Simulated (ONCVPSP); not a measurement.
What one change does to a pseudopotential (actinium, ONCV)

Ac (Z = 89), optimised norm-conserving Vanderbilt (ONCV), made with ONCVPSP 4.0.1 (PBE, scalar-relativistic). Core [Xe] 4f14 5d10, reference 6s2 6p6 6d1 7s2. Waves: 6s+7s: rc 2.55 bohr, ncon 3, nbas 6, qcut 5.5 1/bohr, 3 projectors, debl 1.7 Ha; 6p: rc 2.05 bohr, ncon 4, nbas 9, qcut 4.7 1/bohr, 3 projectors, debl 1.8 Ha; 6d: rc 3.35 bohr, ncon 4, nbas 7, qcut 3 1/bohr, 1 projector; f scattering state at 0.35 Ha: rc 2.60 bohr, ncon 4, nbas 8, qcut 4.5 1/bohr, 2 projectors, debl 0.4 Ha. Local part: polynomial inside 1.35 bohr (lpopt 3, dvloc0 0 Ha). Core correction: none.

In the f channel the program set the typed energies aside and used 0.001, 0.401 Ha.

Change: local potential polynomial inside 1.35 bohr (lpopt 3, dvloc0 3.5 Ha).

Cutoffs: the cutoffs (Ha) at which the residual kinetic energy of the hardest occupied pseudo-wave falls to 1 and 0.1 mHa per electron; they do not see the model core or the augmentation charge, which bear on the density cutoff. Errors are all-electron minus pseudo energies relative to the spin-unpolarised reference configuration.

Question: Predict the effect on cutoff, ghosts and configuration errors.

Answer: The potential gets neither clearly harder nor softer (10 Ha and 31 Ha → 10 Ha and 31 Ha); the bound ghost in s disappears; of the 3 tests that both files solve, the error grows in 2 and shrinks in 0 by more than 15 % and 0.3 meV (median size 3.0 → 3.9 meV). In the separable form a ghost depends on how the local part lies against the semilocal potential of the channel, so the choice of the local part can create or remove one.

| quantity | base | changed |
| --- | --- | --- |
| cutoff, loose | 10 Ha | 10 Ha |
| cutoff, tight | 31 Ha | 31 Ha |
| bound ghosts | s | none |
| GHOST(+) flags under 300 eV | p at 152.0 eV | s at 74.3 eV, p at 184.0 eV |
| tests with a reliable result | 3 of 4 | 3 of 4 |
| error for 6s2 6p6 6d1 7s1, meV [ΔE 6.26 eV] | -1.7 | -1.9 |
| error for 6s2 6p6 6d1 7s0, meV [ΔE 17.51 eV] | -3.0 | -3.9 |
| error for 6s2 6p5 6d1 7s2, meV [ΔE 24.32 eV] | -16 | -19 |
| s: phases at 2.59 bohr within 0.05 rad from the reference energy up to (Ha; the scan ends near 5) | to the end of the scan | to the end of the scan |
| p: phases at 2.08 bohr within 0.05 rad from the reference energy up to (Ha; the scan ends near 5) | to the end of the scan | to the end of the scan |
| d: phases at 3.41 bohr within 0.05 rad from the reference energy up to (Ha; the scan ends near 5) | 0.5 | 0.6 |
| f: phases at 2.64 bohr within 0.05 rad from the reference energy up to (Ha; the scan ends near 5) | 1.0 | 1.1 |

Base: The cutoffs count occupied waves only; projector 1 of the f channel, the hardest unoccupied one, needs 37 Ha at the loose tolerance. Changed file: The cutoffs count occupied waves only; projector 1 of the f channel, the hardest unoccupied one, needs 37 Ha at the loose tolerance. A true bound ghost makes a file unfit for plane-wave use even where its test errors are small: the radial tests pick states by their node count and pass the ghost by.

Of two timed runs behind this, the shorter needed 4.8 s of wall time and the longer 4.9 s, on one thread (processor not recorded).
